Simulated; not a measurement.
The numbers below are computed, except where a source is named.
Problem. All-electron atom: Rf+ in [Rn] 5f14 6d1 7s2. Level of theory: Dirac Kohn-Sham, BLYP, spin-unpolarised, spherical densities, point nucleus; open shells are shared between the two j in proportion to 2j + 1 (a radial shooting solver on a logarithmic mesh with Libxc functionals). Some entries of the table are withheld. Estimate them.

orbital,occ.,eigenvalue (hartree),<r> (bohr)
1s1/2,2,-5799.233,0.01119
2s1/2,2,-1137.939,0.04608
2p1/2,2,-1100.369,0.03659
2p3/2,4,-835.3290,0.04863
3s1/2,2,(1),0.1211
3p1/2,2,-281.3318,0.1129
3p3/2,4,-218.3177,0.1344
3d3/2,4,-193.4423,0.1151
3d5/2,6,-181.7766,0.1211
4s1/2,2,-81.44429,0.2607
4p1/2,2,-73.63803,0.2574
4p3/2,4,-56.23224,0.2977
4d3/2,4,-44.41896,0.2904
4d5/2,6,-41.41838,0.3016
4f5/2,6,-25.85394,0.2827
4f7/2,8,-25.00139,0.2880
5s1/2,2,-19.51333,0.5248
5p1/2,2,-16.23241,0.5387
5p3/2,4,-11.56276,0.6223
5d3/2,4,(2),0.6732
5d5/2,6,(3),0.7008
6s1/2,2,-3.13178,1.141
6p1/2,2,-2.11773,1.259
6p3/2,4,-1.36167,1.533
5f5/2,6,-0.98622,0.9288
5f7/2,8,-0.87656,0.9589
7s1/2,2,-0.45718,3.031
6d3/2,0.4,-0.36608,2.360
6d5/2,0.6,-0.32567,2.539

Solution. 
(1) 3s1/2 eigenvalue (hartree): -298.1779
(2) 5d3/2 eigenvalue (hartree): -6.89136
(3) 5d5/2 eigenvalue (hartree): -6.21211

The run behind this needed 0.26 s of wall time on one thread (processor not recorded).
